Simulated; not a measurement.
Spin states of Al(Me)2(OiPr), started from a rough parent molecule geometry. Each multiplicity (1, 3) was relaxed separately from this start (or a copy with other small noise):

```xyz
20

Al    -0.0301     0.5140     1.3492
C     -0.7789    -0.6345     2.8146
H     -1.0232    -1.6506     2.4740
H     -1.7524    -0.1550     3.2232
H     -0.1291    -0.7210     3.6710
C      0.3062     2.4490     1.5555
H      1.1818     2.7933     1.0047
H      0.3866     2.7512     2.5936
H     -0.5611     3.0950     1.1470
O      0.3585    -0.2318    -0.0981
C      0.6130    -0.7401    -1.3371
C      0.5828     0.3126    -2.4103
C     -0.4217    -1.8737    -1.5882
H      1.5786    -1.1871    -1.3108
H     -0.4390     0.7464    -2.4515
H      0.7849    -0.1044    -3.3718
H      1.2767     1.1245    -2.1697
H     -0.3451    -2.6518    -0.8302
H     -1.4217    -1.4642    -1.6707
H     -0.1670    -2.3720    -2.5943
```

Charge 0. Energies are electronic, without zero-point terms. Runs at multiplicity 5 are not shown (unconverged, doubtful or too high), so this orders the listed states alone. The multiplicity alone is fixed; the spatial state is the one that the search reached.

Question: Which multiplicity is lowest with PBE/def2-SVP (unrestricted), and by how much?

Answer: Singlet < triplet. The singlet lies lowest; the triplet follows 72.8 kcal/mol above it.

| state | ΔE (kcal/mol) | <S²> | point group | bonding | Hessian |
|---|---|---|---|---|---|
| singlet | 0.0 | 0.00 | C1 | same bonds, trigonal planar | minimum |
| triplet | 72.8 | 2.00 | Cs | same bonds, pyramidal, angles summing to 298° | minimum |

- singlet: distances Al1–C2 1.961 Å, Al1–C6 1.971 Å, Al1–O10 1.727 Å; angles at Al1 115, 122, 124°.
- triplet: distances Al1–C2 2.113 Å, Al1–C6 2.113 Å, Al1–O10 1.774 Å; angles at Al1 92, 103, 103°.
